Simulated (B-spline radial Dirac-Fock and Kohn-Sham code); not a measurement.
## K-line shifts caused by a second vacancy in Fm³¹⁺

System: fermium as Fm³¹⁺, 1s2 2s2 2p6 3s2 3p6 3d10 4s2 4p6 4d10 4f14 5s2 5p6 5d1.

Model: Dirac-Fock energy differences between relaxed states, corrected for Breit and QED terms. Program: a radial atomic solver. Each two-hole energy is an average over J within one jj subconfiguration, not an observable level; in light atoms, where LS coupling holds, the j-resolved values are not observed lines, and for a K spectator the Kα1 hypersatellite is nearly forbidden. Correlation energy is missing from these numbers.

Lines without a spectator: Kα2 (K-L2) 115278.0 eV, Kα1 (K-L3) 121053.7 eV, Kβ3 (K-M2) 135148.1 eV, Kβ1 (K-M3) 136522.1 eV. Shifts in eV with one spectator hole (a dash: not computed, or left out as unreliable):

```csv
spectator hole,Kα2,Kα1,Kβ3,Kβ1
K (1s),+1639.4,+1892.7,+2165.4,+2227.3
L2 (2p1/2),+244.5,+370.2,–,+608.9
L3 (2p3/2),+116.9,+153.2,+338.9,–
M2 (3p1/2),–,+66.2,+106.7,+129.0
M3 (3p3/2),+21.02,–,+67.1,+72.8
M4 (3d3/2),+5.48,+4.28,–,–
M5 (3d5/2),-1.09,+5.66,–,–
```
